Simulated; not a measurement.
The numbers below are computed, except where a source is named.
Ge4+, 28 electrons, occupied as [Ar] 3d10. Level of theory: non-relativistic Kohn-Sham, r2SCAN, spin-polarised, spherical densities, point nucleus; meta-GGA in the generalised Kohn-Sham scheme (a radial shooting solver on a logarithmic mesh with Libxc functionals).

Normalised radial functions P(r) = r R(r), r in bohr:

```
   r/bohr * 3p, o 3d, + 4s (the largest magnitude, 1.34, reaches the edge; | marks zero, & curves that meet)
 0.002048                             &+
 0.002327                             &+
 0.002645                             &+
 0.003006                             &+
 0.003444                             &+
 0.003914                             &+
 0.004449                             &+
 0.005056                             &+
 0.005793                             &+
 0.006584                             & +
 0.007483                             & +
 0.008573                             & +
 0.009744                             o*+
  0.01107                             o*+
  0.01259                             o* +
  0.01442                             o* +
  0.01639                             o* +
  0.01863                             o *+
  0.02117                             o *+
  0.02426                             o  &
  0.02757                             o  +*
  0.03133                             o  +*
  0.03561                             o  + *
   0.0408                             o +   *
  0.04637                             |o+    *
   0.0527                             |&       *
  0.06038                             +o        *
  0.06862                            +|o         *
  0.07799                           + | o         *
  0.08864                          +  |  o         *
   0.1016                         +   |  o          *
   0.1154                        +    |    o        *
   0.1312                        +    |     o       *
   0.1491                        +    |      o    *
   0.1708                        +    |        o*
   0.1942                         +   |     *    o
   0.2207                           + | *          o
   0.2528                          *  +               o
   0.2873                    *        | +               o
   0.3266               *             |    +              o
   0.3712          *                  |      +              o
   0.4252     *                       |       +              o
   0.4833   *                         |        +             o
   0.5493  *                          |       +              o
   0.6243   *                         |     +                o
   0.7153     *                       | +                  o
   0.8129         *                 + |                  o
   0.9239             *         +     |                o
     1.05                 * +         |             o
    1.203               +    *        |          o
    1.367             +         *     |        o
    1.554            +             *  |     o
     1.78            +              * |   o
    2.024              +             *|  o
      2.3                 +           * o
    2.614                    +        *o
    2.995                       +     &
    3.404                         +   &
    3.869                           + &
    4.397                            +&
    5.037                             &
    5.725                             &
```

3p: eigenvalue -166.30 eV, 1 radial node at r = 0.233 bohr, <r> = 0.650 bohr, 90 % of the charge inside 0.997 bohr. 3d: eigenvalue -79.152 eV, 0 radial nodes, <r> = 0.712 bohr, 90 % of the charge inside 1.19 bohr. 4s (empty): eigenvalue -49.990 eV, 3 radial nodes at r = 0.0622, 0.254, 0.770 bohr, <r> = 1.79 bohr, 90 % of the charge inside 2.60 bohr.

The calculation behind this took 0.13 s of wall time on one thread (processor not recorded).
